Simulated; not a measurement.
`BN[SiH]1CN1` + `OB[SiH2][AlH2]` → `BOB[SiH2][AlH2]` + `N[SiH]1CN1`  (ligand exchange at a B–N bond)

Gas-phase electronic energies from the program, PBE0-D4/def2-TZVP geometries. CCSD(T)/CBS is the MP2 limit (def2-TZVPP, def2-QZVPP) plus CCSD(T) − MP2 in def2-TZVPP, frozen cores. Each species was taken in one conformer, which may not be the lowest.

| species | MP2/def2-TZVPP energy (Eh) |
| --- | --- |
| `BN[SiH]1CN1` | -465.37512 |
| `OB[SiH2][AlH2]` | -634.51083 |
| `BOB[SiH2][AlH2]` | -659.89791 |
| `N[SiH]1CN1` | -439.97689 |

Q: Work out ΔE.

A: ΔE = (-659.89791) + (-439.97689) − (-465.37512) − (-634.51083) = 0.01115 Eh = +0.30 eV. CCSD(T)/CBS gives +0.25 eV.

Largest T1 diagnostic among the species: 0.017.

In def2-TZVPP, CCSD(T) changes the Hartree–Fock value by +0.14 eV (the triples alone add +0.02 eV) and MP2 changes it by +0.14 eV.

Wall times of runs on species here: PBE0-D4/def2-TZVP vibrational analysis (3 runs), 63 s to 2.3 min each. They ran on 2 to 4 threads of AMD EPYC 9B45 or Intel Xeon 6975P-C (where recorded). Some shared hosts; development build.
